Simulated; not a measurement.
Calculated with an electronic-structure code (gas phase, PBE0-D4/def2-TZVP geometries, no zero-point term in ΔE). CBS: MP2 limit from def2 TZ/QZ plus the TZ coupled-cluster correction, frozen cores. DFT in def2-TZVPP.

Consider the ligand exchange at a B–C bond: `B/C=C(\F)[SiH3]` + `O[SiH3]` → `BO[SiH3]` + `C=C(F)[SiH3]`.

```csv
species,PBE0 energy (Eh)
`B/C=C(\F)[SiH3]`,-493.68645
`O[SiH3]`,-366.98944
`BO[SiH3]`,-392.43393
`C=C(F)[SiH3]`,-468.28241
```

Problem. Work out ΔE.

Solution. ΔE = (-392.43393) + (-468.28241) − (-493.68645) − (-366.98944) = -0.04045 Eh = -106.2 kJ/mol. CCSD(T)/CBS gives -112.1 kJ/mol.

Largest T1 diagnostic among the species: 0.013.

In def2-TZVPP, CCSD(T) changes the Hartree–Fock value by +8.6 kJ/mol (the triples alone add +1.9 kJ/mol) and MP2 changes it by +11.0 kJ/mol.

Wall-clock times of runs on species here: CCSD(T)/def2-TZVPP single point (4 runs), 5.5 to 92 s each. They ran on 2 to 4 threads of Arm Neoverse V2 or Intel Xeon Platinum 8259CL (where recorded). Some shared hosts; development build.
